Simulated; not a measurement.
Co2(CO)6(mu-HCCCl) (C8HClCo2O6) was relaxed with PBE-D4 (def2-SVP) in these states: charge +1 doublet, charge -1 doublet, neutral singlet. The geometries follow in no particular order.

A:

Cartesian coordinates in Å:
```
Co -0.166 -1.161 -0.064
C 0.963 -2.586 0.119
O 1.679 -3.474 0.233
C -0.200 -1.071 -1.875
O -0.257 -1.068 -3.022
C -1.706 -2.067 0.325
O -2.680 -2.621 0.567
Co 0.118 1.188 -0.029
C 0.291 2.742 0.858
O 0.406 3.725 1.436
C 1.367 1.508 -1.308
O 2.175 1.704 -2.098
C -1.455 1.552 -0.887
O -2.460 1.761 -1.399
C -0.375 -0.014 1.528
H -1.089 -0.014 2.361
C 0.943 0.061 1.273
Cl 2.448 -0.166 1.982
```

B:

```xyz
18

Co   -0.463    0.324   -1.274
C    -0.348   -0.130   -2.998
O    -0.318   -0.373   -4.141
C     0.077    2.021   -1.252
O     0.430    3.133   -1.284
C    -2.215    0.318   -0.958
O    -3.369    0.284   -0.776
Co    0.367   -0.236    1.323
C     1.328   -1.315    2.372
O     1.933   -1.985    3.116
C     1.046    1.377    1.652
O     1.518    2.415    1.903
C    -1.259   -0.289    2.049
O    -2.319   -0.359    2.534
C     0.031   -1.371   -0.306
H    -0.304   -2.408   -0.422
C     1.115   -0.597   -0.485
Cl    2.748   -0.811   -1.053
```

C:

```xyz
18

Co   -0.621   -0.414    0.988
C    -1.437   -1.822    1.682
O    -1.966   -2.750    2.128
C    -1.945    0.806    1.054
O    -2.805    1.577    1.078
C     0.505    0.010    2.339
O     1.238    0.264    3.196
Co    0.664    0.523   -0.905
C     1.411    0.237   -2.484
O     1.897    0.038   -3.514
C    -0.377    1.945   -1.279
O    -1.060    2.842   -1.532
C     2.079    1.179    0.012
O     2.989    1.579    0.600
C     0.557   -1.331   -0.280
H     1.250   -2.178   -0.229
C    -0.607   -0.945   -0.880
Cl   -1.771   -1.561   -1.974
```

Q: Judge from the bond lengths which geometry belongs to which state (an estimate).

A: A is the charge +1 doublet (Co1–Co8 2.367 Å, Co1–C17 2.124 Å, Co8–C17 1.910 Å); B is the charge -1 doublet (Co1–Co8 2.784 Å, Co1–C17 1.990 Å, Co8–C17 1.990 Å); C is the neutral singlet (Co1–Co8 2.472 Å, Co1–C17 1.942 Å, Co8–C17 1.942 Å).

The restricted singlet is unstable towards broken spin symmetry in Hartree–Fock (as tested in another run); at PBE-D4/def2-SVP this wasn't settled.

Time and hardware: 3 timed runs behind this (PBE-D4/def2-SVP relaxation; inputs of 18 atoms) took 13 to 59 s of wall time each, on one NVIDIA H100 GPU, with 2 threads of AMD EPYC 7R13. Launch command: `dft run in.yaml --threads 2 --pin off --events-out ev --progress --plain --max-ram 22528MiB --backend cuda --devices 0, --max-vram 18GiB`. The hosts and some GPUs were shared, and the program was a development build.
